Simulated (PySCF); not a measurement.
AuCl, singlet, at a GFN2-xTB geometry (such geometries of metal compounds can be far from the true shape) (core potentials on Au, Cl).

PySCF was given this input:
```python
from pyscf import gto, scf, dft

mol = gto.Mole()
mol.atom = '''
    Au   -0.00000000   -0.00000000   -0.39608010
    Cl    0.00000000    0.00000000    1.84060754
'''
mol.basis = 'lanl2dz'
mol.ecp = {'Au': 'lanl2dz', 'Cl': 'lanl2dz'}
mol.verbose = 3
mol.build()

mf = dft.RKS(mol)
mf.xc = 'b3lyp'
mf = mf.density_fit(auxbasis='def2-universal-jkfit')
mf.kernel()
mf.analyze()
```

Question: What does this run give for the dipole moment, nuclear repulsion energy, total energy, HOMO energy, HOMO-LUMO gap, number of basis functions?

Answer: 
```json
{
 "dipole_moment": "3.79 D",
 "nuclear_repulsion_energy": "31.4664 Eh",
 "total_energy": "-150.4126 Eh",
 "HOMO energy": "-7.95 eV",
 "HOMO-LUMO gap": "3.57 eV",
 "number_of_basis_functions": "30"
}
```
